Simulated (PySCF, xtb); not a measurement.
C4H6BNO, SMILES C1B(O)C=C(N=1)C. Atoms are numbered in the order given.

```xyz
13

C     -0.4330     2.5044     0.0000
C     -0.1809     1.0392     0.0000
C     -1.0619    -0.0011     0.0000
B     -0.1525    -1.2677     0.0000
O     -0.4161    -2.5990     0.0000
C      1.3309    -0.6235     0.0000
N      1.2498     0.6674     0.0000
H      0.0573     2.9679     0.8834
H     -1.5104     2.7517     0.0000
H      0.0573     2.9679    -0.8834
H     -2.1513     0.1430     0.0000
H     -1.3728    -2.7895     0.0000
H      2.3324    -1.0958     0.0000
```
Charge 0, spin multiplicity 1.

The structure is a stationary point at PBE-D3(BJ)/def2-SVP. The structure was generated by enumeration, and PubChem lists no compound with its InChIKey, so it may never have been made. Other conformers were not sampled.

These are PySCF with IEF-PCM-M06-2X/def2-SVP values and carry that method's errors.

The values are the electrostatic part of the solvation free energy, E(continuum) − E(gas) at the gas-phase geometry, in a cavity of scaled van der Waals radii (PySCF's table); cavitation and dispersion terms are not included. In vacuum the orbital gap is 6.62 eV. The dipole moment in vacuum is 2.63 D.

| solvent | ε | ΔG(elec) (kcal/mol) | dipole (D) | gap (eV) |
|---|---|---|---|---|
| water | 78.36 | -7.1 | 3.40 | 6.61 |
| N,N-dimethylformamide | 37.22 | -6.9 | 3.38 | 6.61 |
| diethylether | 4.24 | -4.8 | 3.12 | 6.62 |

For comparison, GFN2-xTB/ALPB(water) (xtb, at the GFN2-xTB geometry, all terms of that model) gives -7.3 kcal/mol.
